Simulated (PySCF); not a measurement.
Isomers of C5H16Si2.

All values: wB97X-D/def2-SVPD (PySCF) at PBE0-D3(BJ)/def2-SVP geometries, gas phase, one conformer each. Core orbitals are frozen in the response; Δα² is half the sum of the squared differences of the principal polarisabilities.

Question: Rank by vertical ionisation energy (ΔSCF), lowest first.
A. `[CH3:1][CH:2]([CH3:3])[Si@H:4]([CH3:5])[CH2:6][SiH3:7]` with C1–C2–Si4–C5 67°, C2–Si4–C6–Si7 -54°
B. `[CH3:1][CH2:2][CH2:3][CH2:4][CH2:5][SiH2:6][SiH3:7]` with C1–C2–C3–C4 180°, C2–C3–C4–C5 180°, C3–C4–C5–Si6 180°, C4–C5–Si6–Si7 -56°
C. `[CH3:1][CH2:2][C:3]([SiH3:4])([SiH3:5])[CH2:6][CH3:7]` with C1–C2–C3–Si4 -60°, C2–C3–C6–C7 177°

Answer: C (9.53 eV), A (9.65 eV), B (9.87 eV).

Question: Rank by polarisability anisotropy Δα, lowest first.
A. `[CH3:1][CH:2]([CH3:3])[Si@H:4]([CH3:5])[CH2:6][SiH3:7]` with C1–C2–Si4–C5 67°, C2–Si4–C6–Si7 -54°
B. `[CH3:1][CH2:2][CH2:3][CH2:4][CH2:5][SiH2:6][SiH3:7]` with C1–C2–C3–C4 180°, C2–C3–C4–C5 180°, C3–C4–C5–Si6 180°, C4–C5–Si6–Si7 -56°
C. `[CH3:1][CH2:2][CH2:3][C@@H:4]([SiH3:5])[CH2:6][SiH3:7]` with C1–C2–C3–C4 176°, C2–C3–C4–Si5 58°, C3–C4–C6–Si7 59°
D. `[CH3:1][CH2:2][C:3]([SiH3:4])([SiH3:5])[CH2:6][CH3:7]` with C1–C2–C3–Si4 -60°, C2–C3–C6–C7 177°

Answer: D (1.14 Å³), A (3.20 Å³), C (4.19 Å³), B (4.99 Å³).

All values together:

| SMILES | μ (D) | HOMO (eV) | LUMO (eV) | α (Å³) | Δα (Å³) | ΔSCF removal energy (eV) |
| --- | --- | --- | --- | --- | --- | --- |
| CCC[C@@H]([SiH3])C[SiH3] | 0.40 | -9.57 | 1.95 | 17.55 | 4.19 | 9.60 |
| CCC([SiH3])([SiH3])CC | 1.10 | -9.58 | 2.05 | 17.17 | 1.14 | 9.53 |
| CCCCC[SiH2][SiH3] | 1.04 | -9.75 | 1.87 | 18.11 | 4.99 | 9.87 |
| CC(C)[Si@H](C)C[SiH3] | 1.07 | -9.60 | 2.01 | 17.09 | 3.20 | 9.65 |

Conformers: `[CH3:1][CH2:2][CH2:3][C@@H:4]([SiH3:5])[CH2:6][SiH3:7]` with C1–C2–C3–C4 176°, C2–C3–C4–Si5 58°, C3–C4–C6–Si7 59°; `[CH3:1][CH2:2][C:3]([SiH3:4])([SiH3:5])[CH2:6][CH3:7]` with C1–C2–C3–Si4 -60°, C2–C3–C6–C7 177°; `[CH3:1][CH2:2][CH2:3][CH2:4][CH2:5][SiH2:6][SiH3:7]` with C1–C2–C3–C4 180°, C2–C3–C4–C5 180°, C3–C4–C5–Si6 180°, C4–C5–Si6–Si7 -56°; `[CH3:1][CH:2]([CH3:3])[Si@H:4]([CH3:5])[CH2:6][SiH3:7]` with C1–C2–Si4–C5 67°, C2–Si4–C6–Si7 -54°.

Run times: 4 timed runs behind this (TDDFT wB97X-D/def2-SVPD; inputs of 23 atoms) needed 7.2 to 13 min of wall time each, on one thread of various Arm Neoverse and Intel Xeon processors. The hosts were shared, so the times are rough.
